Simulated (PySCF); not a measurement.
Complete the table, then read it.

```
no.     species (SMILES)  atoms  electrons  HOMO energy (eV)  LUMO energy (eV)  lowest triplet excitation (Tamm–Dancoff) (eV)  static isotropic polarisability (au)  electronic spatial extent ⟨r²⟩ about the centre of nuclear charge (bohr²)  smallest rotational constant (GHz)
  1             Cc1ccco1     12         44             -6.32              0.39                                              ?                                  59.5                                                                        499                               2.597
  2          C[C+]1OCCO1     13         46            -14.63             -6.74                                           5.53                                  47.5                                                                          ?                               2.523
  3  C=CO[Si@@H](Cl)CCCl     16         88             -7.44             -0.09                                           4.40                                 104.0                                                                       2411                               0.429
  4   [SiH3][SiH2][SiH3]     11         50                 ?             -0.43                                           5.88                                  91.0                                                                        747                               1.717
  5           O=CC1=CCC1     12         44                 ?             -1.89                                           3.00                                  62.2                                                                        586                               2.065
```

Levels: PBE0/def2-SVPD for HOMO energy, LUMO energy, static isotropic polarisability and electronic spatial extent ⟨r²⟩ about the centre of nuclear charge; TDA PBE0/def2-SVPD for lowest triplet excitation (Tamm–Dancoff); GFN2-xTB for smallest rotational constant. Geometries: GFN2-xTB. All species are isolated and taken at one optimised geometry, non-relativistic unless stated. Electronic properties by PySCF.

The conformers computed, where there is a choice (atom-mapped SMILES and torsion angles):
- `[CH2:1]=[CH:2][O:3][Si@@H:4]([Cl:5])[CH2:6][CH2:7][Cl:8]`: C1–C2–O3–Si4 2°, C2–O3–Si4–Cl5 61°, O3–Si4–C6–C7 -172°, Si4–C6–C7–Cl8 -179°
- `[O:1]=[CH:2][C:3]1=[CH:4][CH2:5][CH2:6]1`: O1–C2–C3–C4 180°

Question: What is the lowest triplet excitation (Tamm–Dancoff) in row 1?

Answer: 3.95 eV.

Question: What is the electronic spatial extent ⟨r²⟩ about the centre of nuclear charge in row 2?

Answer: 503 bohr².

Question: Row 4: the HOMO energy?

Answer: -8.38 eV.

Question: Row 5: the HOMO energy?

Answer: -7.45 eV.

Question: In the completed table, which rows hold the lowest and the highest ⟨r²⟩, and what is the mean?

Answer: Row 1 the lowest (499 bohr²), row 3 the highest (2411 bohr²); the mean over the 5 rows is 949 bohr².

Question: In the completed table, which rows hold the lowest and the highest smallest rotational constant, and what is the mean?

Answer: Row 3 the lowest (0.429 GHz), row 1 the highest (2.597 GHz); the mean over the 5 rows is 1.866 GHz.

Question: What is the polarisability for each electron, row by row?

Answer: row 1: 1.35, row 2: 1.03, row 3: 1.18, row 4: 1.82, row 5: 1.41 au.

Question: What is the HOMO–LUMO gap, row by row?

Answer: row 1: 6.71, row 2: 7.89, row 3: 7.35, row 4: 7.95, row 5: 5.56 eV.

Timing: 5 timed runs behind this (TDDFT PBE0/def2-SVPD; inputs of 11 to 16 atoms) took 9.1 s to 2.1 min of wall time each (median 33 s), on one thread of Arm Neoverse V1 (where recorded). Some hosts were shared with other jobs.
